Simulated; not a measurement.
Consider the redistribution: `C[N](C)[Cd][N](C)C` + `C[S][Zn][Cl]` → `C[S][Cd][N](C)C` + `C[N](C)[Zn][Cl]`.

Program: an electronic-structure code. Geometries: PBE0-D4/def2-TZVP. ΔE: electronic, gas phase. CBS: MP2 limit from def2 TZ/QZ plus the TZ coupled-cluster correction, frozen cores. Functionals use def2-TZVPP. Elements past krypton have def2 core potentials. For Cd outer-core shells are correlated without core-valence functions, which leaves a few kJ/mol of doubt a bond. Scalar relativity is left out up to krypton. One conformer a species, not always the lowest.

```json
{"level": "r2SCAN0-D4", "ΔE (kJ/mol)": "-24.3"}
{"level": "CAM-B3LYP-D4", "ΔE (kJ/mol)": "-24.4"}
{"level": "CCSD/def2-SVP", "ΔE (kJ/mol)": "-22.8"}
{"level": "MP2/def2-TZVPP", "ΔE (kJ/mol)": "-23.9"}
{"level": "CCSD/def2-TZVPP", "ΔE (kJ/mol)": "-24.2"}
{"level": "CCSD(T)/def2-TZVPP", "ΔE (kJ/mol)": "-23.0"}
{"level": "HF/def2-QZVPP", "ΔE (kJ/mol)": "-28.2"}
{"level": "HF/CBS(def2)", "ΔE (kJ/mol)": "-28.2"}
```

Problem. What does CCSD(T)/CBS give? (Estimate.)

Solution. The calculation gave: -23.4 kJ/mol. The listed levels differ from it by -0.9, -1.0, 0.6, -0.5, -0.8, 0.4, -4.8, -4.8 kJ/mol.

Largest T1 diagnostic among the species: 0.014.

In def2-TZVPP, CCSD(T) changes the Hartree–Fock value by +5.8 kJ/mol (the triples alone add +1.2 kJ/mol) and MP2 changes it by +4.9 kJ/mol. Leaving LDA and LC-ωPBE aside and taking each functional with its dispersion term where it has one, the values, not all of them listed here, spread over 6.5 kJ/mol, from BHLYP-D4 to revPBE-D4.

CCSD(T)/CBS has its own doubt, a few kJ/mol and more with outer-core shells, so smaller differences from it don't rank the levels.

Wall-clock times of runs on species here (7 to 19 atoms): revPBE-D4/def2-TZVPP single point (4 runs), 1.1 to 7 s each on 2 to 8 threads, plus one NVIDIA H100 GPU for 2 of the runs; PBE0-D4/def2-TZVP vibrational analysis (3 runs), 54 s to 2.3 min each on 2 to 8 threads, plus one NVIDIA H100 GPU for one of the runs. They ran on various AMD EPYC, Arm Neoverse and Intel Xeon processors (where recorded). Some hosts and some GPUs were shared, so the times are rough. The program was a development build.
